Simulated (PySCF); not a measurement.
Members of one family of related compounds. Method: PySCF 2.14.0, density-fitted response routines, TDDFT wB97X-D/def2-SVPD, vertical, gas phase, core orbitals frozen in the response. Geometries: GFN2-xTB; one conformer of each isolated species. Triplets are in the Tamm–Dancoff approximation.

**Question.** Rank by computed lowest triplet energy, lowest first.
A. `CC#Cc1cccs1`
B. `[SiH3]N([SiH3])c1cccs1`
C. `S(C)(=O)(=O)c1sccc1`
D. `N#Cc1cccs1`

**Answer.** A (3.21 eV), D (3.41 eV), B (3.58 eV), C (3.78 eV).

```
                SMILES  T1 (eV)  gap (eV)  HOMO (eV)  LUMO (eV)  f (S1)  first f ≥ 0.01 (nm)  S1 mainly
           CC#Cc1cccs1     3.21      8.67      -7.99       0.68   0.305                  257  H→L (92%)
            N#Cc1cccs1     3.41      9.12      -9.30      -0.18   0.209                  239  H→L (89%)
[SiH3]N([SiH3])c1cccs1     3.58      9.10      -7.63       1.47   0.002                  242  H→L (81%)
     CS(=O)(=O)c1cccs1     3.78      9.71      -9.53       0.18   0.139                  223  H→L (81%)
```

H and L stand for HOMO and LUMO.

Run times: 4 timed runs behind this (TDDFT wB97X-D/def2-SVPD; inputs of 10 to 17 atoms) took 22 to 58 s of wall time each, on one thread (processor not recorded).
